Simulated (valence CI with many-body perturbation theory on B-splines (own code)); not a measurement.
## E1 transitions of Cn C

Method: configuration interaction combined with many-body perturbation theory (CI+MBPT): three valence electrons over a frozen Dirac-Fock core [Ne], a basis of 11 s, 11 p, 10 d, 8 f, 5 g, 2 h functions for each j, with the one-electron correlation potential Σ1 (screened to all orders), the two-electron term Σ2, the three-electron term Σ3, Breit, model QED; selected single and double excitations, second order for the rest, scaled by the run's own slope (own B-spline code, finite nucleus).

The last digits are not significant, and no measured levels were compared; by estimate large intervals hold to a few tenths of a per cent, small ones and those within an open d or f shell to about a per cent. The start configuration was taken from a lighter ion of the sequence.

Lines 51 to 100 of 575 in falling wavelength, among levels below 11639 eV, chosen from the strongest by gf and those to the six lowest levels. Wavelengths and rates use the calculated energies. Electric multipoles are in the length gauge with retardation, E1 and E2 with the static RPA response of the core. Weak lines are less certain than strong ones. Lines between different terms over intervals too small for the method are left out, as are lines whose strength nearly cancels. The highest levels of a list are the least certain.

Levels are named by their leading jj configuration (3d3/2^4 stands for four electrons in 3d with j = 3/2), which in mixed levels can hold well under half, so a name can repeat and another be missing. Letters in brackets count levels of one name in rising energy.

```csv
λ vac (Å),Upper,Lower,A (s⁻¹),log gf,Branch %
14.29,(3s 3p3/2 3d5/2) J=3/2 [a],(3s 3p3/2^2) J=3/2,1.13e+12,-0.86,5.4
14.21,(3s 3d5/2^2) J=5/2,(3s 3p3/2 3d5/2) J=3/2 [b],8.22e+11,-0.83,11.0
14.16,(3s 3d5/2^2) J=9/2,(3s 3p3/2 3d5/2) J=7/2 [b],7.04e+11,-0.67,10.7
14.13,(3p1/2 3d3/2 3d5/2) J=7/2 [b],(3s 3d3/2^2) J=5/2,7.57e+11,-0.74,0.5
14.09,(3p1/2 3d5/2^2) J=9/2,(3s 3d3/2 3d5/2) J=7/2 [a],1.07e+12,-0.49,19.3
14.02,(3s 3d5/2^2) J=7/2,(3s 3p3/2 3d5/2) J=5/2 [b],3.85e+12,-0.04,44.3
13.92,(3p3/2 3d5/2^2) J=11/2,(3p3/2^2 3d5/2) J=9/2,1.67e+12,-0.23,1.2
13.87,(3p1/2 3d3/2 3d5/2) J=5/2 [b],(3p1/2 3p3/2 3d3/2) J=3/2 [b],1.12e+12,-0.71,0.7
13.86,(3s 3d3/2 3d5/2) J=3/2 [b],(3s 3p3/2 3d3/2) J=1/2 [b],1.16e+12,-0.87,0.5
13.84,(3s 3d3/2 3d5/2) J=7/2 [b],(3s 3p3/2 3d3/2) J=5/2 [c],2.67e+12,-0.21,1.3
13.84,(3s 3d3/2 3d5/2) J=5/2 [b],(3s 3p3/2 3d3/2) J=5/2 [c],1.01e+12,-0.76,0.4
13.83,(3p1/2 3d3/2 3d5/2) J=7/2 [a],(3p1/2 3p3/2 3d3/2) J=7/2,5.96e+11,-0.86,16.5
13.82,(3s 3d5/2^2) J=3/2,(3s 3p3/2 3d5/2) J=3/2 [b],1.54e+12,-0.75,16.6
13.81,(3p1/2 3d5/2^2) J=7/2,(3p1/2 3p3/2 3d5/2) J=5/2 [b],3.30e+12,-0.12,53.2
13.80,(3p3/2 3d5/2^2) J=7/2 [b],(3p3/2^2 3d5/2) J=5/2 [b],6.09e+12,0.14,4.1
13.76,(3p1/2 3d5/2^2) J=5/2,(3p1/2 3p3/2 3d5/2) J=3/2 [b],1.03e+12,-0.76,16.1
13.74,(3p3/2 3d3/2 3d5/2) J=7/2 [b],(3p3/2^2 3d3/2) J=7/2,1.64e+12,-0.43,0.7
13.71,(3s 3p1/2 3d5/2) J=3/2,(3s 3p1/2 3p3/2) J=1/2,2.29e+12,-0.59,39.6
13.71,(3d3/2^2 3d5/2) J=5/2 [a],(3p3/2 3d3/2^2) J=5/2,1.02e+12,-0.76,0.5
13.69,(3s 3p1/2 3d5/2) J=5/2 [a],(3s 3p1/2 3p3/2) J=5/2,8.79e+10,-1.83,2.8
13.69,(3p3/2 3d3/2 3d5/2) J=5/2 [a],(3p3/2^2 3d3/2) J=3/2 [a],1.14e+12,-0.72,0.4
13.65,(3p1/2 3p3/2 3d5/2) J=3/2 [a],(3p1/2 3p3/2^2) J=3/2,1.38e+12,-0.81,1.7
13.65,(3s 3d3/2 3d5/2) J=1/2,(3s 3p3/2 3d3/2) J=1/2 [b],2.59e+12,-0.84,1.0
13.62,(3p3/2 3d3/2 3d5/2) J=3/2 [c],(3p3/2^2 3d3/2) J=3/2 [b],2.22e+12,-0.61,0.9
13.61,(3p3/2 3d5/2^2) J=5/2 [b],(3p3/2^2 3d5/2) J=3/2,1.90e+12,-0.50,1.2
13.60,(3s 3d5/2^2) J=9/2,(3s 3p3/2 3d5/2) J=7/2 [a],3.53e+12,-0.01,53.6
13.58,(3s 3d3/2 3d5/2) J=5/2 [b],(3s 3p3/2 3d3/2) J=3/2 [b],1.59e+12,-0.58,0.7
13.57,(3p3/2 3d5/2^2) J=5/2 [a],(3p3/2^2 3d5/2) J=7/2,1.27e+12,-0.68,0.9
13.55,(3d3/2^2 3d5/2) J=5/2 [a],(3p3/2 3d3/2^2) J=3/2 [a],1.72e+12,-0.55,0.8
13.54,(3d3/2^2 3d5/2) J=9/2,(3p3/2 3d3/2^2) J=7/2,2.96e+12,-0.09,1.4
13.54,(3p1/2 3d3/2 3d5/2) J=5/2 [a],(3p1/2 3p3/2 3d3/2) J=3/2 [a],1.56e+12,-0.59,19.5
13.53,(3p3/2 3d5/2^2) J=7/2 [a],(3p3/2^2 3d5/2) J=9/2,7.18e+11,-0.80,0.5
13.53,(3s 3d5/2^2) J=3/2,(3s 3p3/2 3d5/2) J=1/2,1.51e+12,-0.78,16.2
13.53,(3p3/2 3d5/2^2) J=7/2 [a],(3p3/2^2 3d5/2) J=7/2,9.03e+11,-0.70,0.6
13.52,(3s 3p3/2 3d5/2) J=1/2,(3s 3p3/2^2) J=1/2,3.22e+12,-0.75,48.4
13.51,(3p3/2 3d3/2 3d5/2) J=5/2 [d],(3p3/2^2 3d3/2) J=3/2 [b],3.10e+12,-0.29,1.2
13.50,(3s 3d5/2^2) J=7/2,(3s 3p3/2 3d5/2) J=7/2 [b],1.63e+12,-0.45,18.8
13.49,(3p1/2 3d3/2 3d5/2) J=9/2,(3p1/2 3p3/2 3d3/2) J=7/2,2.70e+12,-0.13,89.1
13.48,(3d3/2^2 3d5/2) J=7/2,(3p3/2 3d3/2^2) J=5/2,2.32e+12,-0.30,1.0
13.47,(3d3/2^2 3d5/2) J=7/2,(3p3/2 3d3/2^2) J=7/2,7.13e+11,-0.81,0.3
13.47,(3p1/2 3d5/2^2) J=9/2,(3p1/2 3p3/2 3d5/2) J=7/2 [b],1.95e+12,-0.27,35.1
13.46,(3p3/2 3d5/2^2) J=9/2,(3p3/2^2 3d5/2) J=9/2,3.20e+12,-0.06,2.2
13.45,(3p3/2 3d5/2^2) J=9/2,(3p3/2^2 3d5/2) J=7/2,1.90e+12,-0.29,1.3
13.45,(3s 3p3/2 3d5/2) J=5/2 [a],(3s 3p3/2^2) J=5/2,2.30e+12,-0.43,8.0
13.44,(3p3/2^2 3d5/2) J=3/2,(3p3/2^3) J=3/2,4.16e+12,-0.35,1.4
13.44,(3p3/2 3d3/2 3d5/2) J=7/2 [c],(3p3/2^2 3d3/2) J=5/2,4.45e+12,-0.02,1.8
13.44,(3d3/2^2 3d5/2) J=5/2 [b],(3p3/2 3d3/2^2) J=3/2 [b],2.92e+12,-0.32,1.3
13.42,(3p3/2 3d3/2 3d5/2) J=5/2 [c],(3p3/2^2 3d3/2) J=5/2,2.22e+12,-0.44,0.9
13.42,(3s 3d3/2 3d5/2) J=7/2 [a],(3s 3p3/2 3d3/2) J=5/2 [b],3.42e+12,-0.13,2.3
13.42,(3p3/2 3d5/2^2) J=5/2 [b],(3p3/2^2 3d5/2) J=5/2 [a],2.98e+12,-0.32,2.0
```

Q: How does gf follow from A for the line at 13.48 Å?

A: gf = 1.4992 × (2J+1)_upper × A / σ², with σ = 7416120 cm⁻¹ and 2J+1 = 8: gf = 0.505.

Time and hardware: the run behind this needed 93 s of wall time on one thread of Intel Xeon Platinum 8259CL (Skylake/Cascade Lake). The host was shared, so the time is rough.
